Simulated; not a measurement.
Reactions of `[OH][Al]([SH])[Cl]`.

Program: an electronic-structure code. Geometries: PBE0-D4/def2-TZVP. ΔE: electronic, gas phase. CCSD(T)/CBS is the MP2 limit (def2-TZVPP, def2-QZVPP) plus CCSD(T) − MP2 in def2-TZVPP, frozen cores. This one scheme is used for every species. Functionals use def2-TZVPP. def2 core potentials past Kr. For Ge, In, Sn outer-core shells are correlated without core-valence functions, which leaves a few kJ/mol of doubt a bond. Scalar relativity is left out up to krypton. One conformer a species, not always the lowest. Close contacts that the SMILES don't draw, and that count in the energies: S···B 2.15 Å in `CBCS`.

| reaction | CCSD(T)/CBS(def2) (kcal/mol) |
| --- | --- |
| `[OH][Al]([SH])[Cl]` + `CO[SiH](C)N` → `C[O][Al]([OH])[Cl]` + `C[SiH](N)S` | 6.2 |
| `[OH][Al]([SH])[Cl]` + `[Cl][InH][GeH3]` → `[OH][AlH][SH]` + `[Cl][In]([Cl])[GeH3]` | ? |
| `[OH][Al]([SH])[Cl]` + `FC(F)(F)C1=CC(C(F)(F)F)=[O+][B-](Cl)(Cl)O1` → `[OH][Al-]1([Cl])[O]C(C(F)(F)F)=CC(C(F)(F)F)=[O+]1` + `SB(Cl)Cl` | -19.1 |
| `[OH][Al]([SH])[Cl]` + `O/C=C(/S)Cl` → `[OH][Al]([SH])[SH]` + `OC=C(Cl)Cl` | 20.7 |
| `[OH][Al]([SH])[Cl]` + silanol → `[OH][Al]([Cl])[O][SiH3]` + H₂S | -10.5 |
| `[OH][Al]([SH])[Cl]` + `C[O][Al]([CH3])[F]` → `[F][Al]([SH])[Cl]` + `C[O][Al]([CH3])[OH]` | 2.4 |
| `[OH][Al]([SH])[Cl]` + `C=N` → `N=[CH][Al]([SH])[Cl]` + H₂O | 33.9 |
| `[OH][Al]([SH])[Cl]` + `F[CH2][SnH2][F]` → `[OH][Al]([F])[Cl]` + `F[CH2][SnH2][SH]` | ? |
| `[OH][Al]([SH])[Cl]` + CH₃NH₂ → `C[NH][Al]([OH])[SH]` + HCl | ? |
| `[OH][Al]([SH])[Cl]` + `CBCS` → `[SH][Al]([SH])[Cl]` + `CBCO` | 21.6 |

(1) Fill in the missing values. (Estimate.)

Largest T1 diagnostic: 0.015, for `FC(F)(F)C1=CC(C(F)(F)F)=[O+][B-](Cl)(Cl)O1`.

Results:

(1) The calculation gave: `[OH][Al]([SH])[Cl]` + `[Cl][InH][GeH3]` → `[OH][AlH][SH]` + `[Cl][In]([Cl])[GeH3]`: +9.0 kcal/mol; `[OH][Al]([SH])[Cl]` + `F[CH2][SnH2][F]` → `[OH][Al]([F])[Cl]` + `F[CH2][SnH2][SH]`: -17.4 kcal/mol; `[OH][Al]([SH])[Cl]` + CH₃NH₂ → `C[NH][Al]([OH])[SH]` + HCl: +18.4 kcal/mol.

Wall-clock times of runs on species here (2 to 18 atoms): PBE0-D4/def2-TZVPP single point (31 runs), 0.2 to 6.5 s each on 2 to 11 threads, plus one NVIDIA H100 GPU for 3 of the runs; PBE0-D4/def2-TZVP vibrational analysis (27 runs), 0.8 s to 10 min each on 2 to 4 threads. They ran on various AMD EPYC, Arm Neoverse and Intel Xeon processors (where recorded). Some hosts and some GPUs were shared with other jobs. The program was a development build.
